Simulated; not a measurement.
Energy profile

The step: C₂H₈AlN ([CH3][NH][AlH][CH3]) → CH₃Al ([CH2][AlH]) + CH₅N ([CH3][NH2]) (still joined by a long Al–N bond); bonds formed: N2–H5; bonds broken: C4–H5; bonds weakened to dative contacts: Al1–N2 (atoms numbered as in the saddle structure below).

Al1  (-1.157, 0.192, 0.877)
N2  (0.539, -0.528, 0.268)
C3  (0.590, -1.261, -0.990)
C4  (-0.448, 1.878, 0.582)
H5  (0.450, 0.713, 0.041)
H6  (-2.410, -0.778, 0.868)
H7  (1.265, -0.831, 0.905)
H8  (-0.072, -0.770, -1.712)
H9  (1.597, -1.260, -1.417)
H10  (0.255, -2.296, -0.887)
H11  (-1.009, 2.756, 0.262)
H12  (0.402, 2.184, 1.202)
(Å)

Electronic energies by CCSD(T) at an estimated basis limit (MP2 extrapolated from triple and quadruple zeta, plus CCSD(T) − MP2 in triple zeta), on PBE0-D4/def2-TZVP structures; C$_{2}$H$_{8}$AlN, singlet; no counterpoise correction. Computed with an electronic-structure code (basis: def2-TZVPP and def2-QZVPP); correlated methods freeze the cores. Extrapolation: Hartree–Fock as exp(−7.88 √X), correlation as X^−2.97.

Task: Give the profile in kcal/mol, counted from the start structure. (Judge from chemistry; the value comes from the calculation.)

Result: By the calculation:
```
                                                                                                                                                point  kcal/mol
                                                                                                                                      start structure      0.00
                                                                                                                                               saddle     71.18
                                                                                                                                        end structure     51.56
separated: CH$_{3}$Al (linked as [CH2][AlH]; Al1, C4, H6, H11, H12; singlet) + CH$_{5}$N (linked as [CH3][NH2]; N2, C3, H5, H7, H8, H9, H10; singlet)     88.44
```

The T1 diagnostic stays at or below 0.017. The restricted Hartree–Fock reference is unstable towards an unrestricted one at one or more of these structures.

For scale, one of the runs: CCSD(T)/def2-TZVPP, 247 basis functions, launched by `dft run in.yaml --threads 4 --pin off --events-out ev --progress --plain --max-ram 9574MiB`. The run took 110 s on 4 CPU threads of an Intel Xeon (shared host), with 5 GiB of host memory at its peak.
